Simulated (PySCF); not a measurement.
**Spinor energies of Rn⁷³⁺ (radon, charge +73)**

Start: [Ne] 3s2 3p1; 3p1/2 filled at m_j = +1/2. Calculated with PySCF 2.14 in an even-tempered Gaussian basis (17 s from 28 bohr⁻², ratio 2.4; 14 p from 36 bohr⁻², ratio 2.4; 4 d from 120 bohr⁻², ratio 2.6; 4 f from 180 bohr⁻², ratio 2.6): generalised Hartree-Fock with the X2C-1e Hamiltonian and a Gaussian nucleus; one run each with spin-orbit coupling (SO) switched off, then screened by Boettger's factors.

```csv
spinor shell,electrons,"ε, spin-free (eV)","ε, screened SO (eV)",weight of nominal j (screened SO),"rms radius, screened SO (bohr)"
1s1/2,2,-105804.8,-105747.7,1.000,0.0169
2s1/2,2,-24654.2,-24633.8,1.000,0.0673
2p1/2,2,-21940.7,-23999.8,1.000,0.0566
2p3/2,4,-21940.7,-21163.6,1.000,0.0650
3s1/2,2,-9991.7,-9984.9,1.000,0.162
3p1/2,1,-9241.3,-9794.0,1.000,0.152
```

```csv
quantity,spin-free,screened SO
E (hartree),-16578.00683,-16639.35497
M_J,1/2,1/2
⟨J²⟩,1.105,0.750
⟨L²⟩,2.001,2.053
⟨S²⟩,0.750,0.802
```

Each row is a mean over spinors that exchange with the open shell spreads, by up to 27.882 eV (2p1/2).

Breit and QED terms are absent; they matter most for the inner s and p1/2 levels.

Densities and radii are taken from the X2C orbitals without a picture-change correction, which distorts them close to the nucleus.

Without spin-orbit coupling the j labels of p, d and f shells carry no meaning; the spin-free column gives the mean over the occupied spinors of each nl shell, and its ⟨J²⟩ belongs to a mixture of degenerate components.
